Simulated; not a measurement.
Ta I, 73 electrons, occupied as [Xe] 4f14 5d3 6p2 (not the ground configuration). Calculated with a radial shooting solver on a logarithmic mesh with Libxc functionals: Dirac Kohn-Sham, LDA (Slater exchange, Perdew-Wang correlation), spin-unpolarised, spherical densities, point nucleus; open shells fill j = l - 1/2 first.

Spin-orbit splittings of the eigenvalues, e(l+1/2) - e(l-1/2), with zeta = 2 splitting/(2l+1) and mean radii in bohr:

shell	occ.	splitting (eV)	zeta (eV)	<r> j=l-1/2	<r> j=l+1/2
2p	6	1269	845.9	0.06489	0.07273
3p	6	273.1	182.1	0.1944	0.2090
3d	10	59.53	23.81	0.1830	0.1875
4p	6	63.12	42.08	0.4645	0.4979
4d	10	11.60	4.638	0.5167	0.5282
4f	14	1.986	0.5673	0.6340	0.6450
5p	6	8.829	5.886	1.220	1.328
5d	3	0.6262	0.2505	2.105	2.196
6p	2	0.5560	0.3707	4.226	4.651

The run behind this took 0.22 s (wall time) on one thread of Arm Neoverse V2. The host was shared with other jobs.
